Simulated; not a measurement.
Reactions of `OC(F)(Br)[TeH]`.

Isolated molecules relaxed with PBE0-D4/def2-TZVP; ΔE leaves out vibrations. CCSD(T)/CBS is the MP2 limit (def2-TZVPP, def2-QZVPP) plus CCSD(T) − MP2 in def2-TZVPP, frozen cores. This one scheme is used for every species. Functionals use def2-TZVPP. Elements past krypton have def2 core potentials. For Br, Te outer-core shells are correlated without core-valence functions, which leaves a few kJ/mol of doubt a bond. Scalar relativity is left out up to krypton. One conformer a species, not always the lowest.

| reaction | PBE0-D4 (kcal/mol) | ωB97M-V (kcal/mol) | CCSD(T)/CBS(def2) (kcal/mol) |
| --- | --- | --- | --- |
| `OC(F)(Br)[TeH]` + `Cl[SiH]1CO1` → `[TeH][SiH]1CO1` + `OC(F)(Cl)Br` | 9.6 | 11.4 | 11.9 |
| `OC(F)(Br)[TeH]` + `ClC1=CCO1` → `[TeH]C1=CCO1` + `OC(F)(Cl)Br` | -1.2 | -2.2 | -2.2 |
| `OC(F)(Br)[TeH]` + `OC[SiH2]Cl` → `OC[SiH2][TeH]` + `OC(F)(Cl)Br` | 11.0 | 12.7 | 13.5 |
| `OC(F)(Br)[TeH]` + `O[Si](O)(O)Cl` → `O[Si](O)(O)[TeH]` + `OC(F)(Cl)Br` | 13.8 | 15.1 | 16.1 |
| `OC(F)(Br)[TeH]` + `CB(N)Cl` → `CB(N)[TeH]` + `OC(F)(Cl)Br` | 12.5 | 13.4 | 13.5 |

Largest T1 diagnostic: 0.013, for `[TeH]C1=CCO1`.

Wall-clock times of runs on species here: CCSD(T)/def2-TZVPP single point (12 runs), 9.5 s to 4.7 min each. They ran on 2 to 4 threads of various AMD EPYC, Arm Neoverse and Intel Xeon processors, plus one NVIDIA H100 GPU for 2 of the runs. Shared hosts and GPUs; development build.
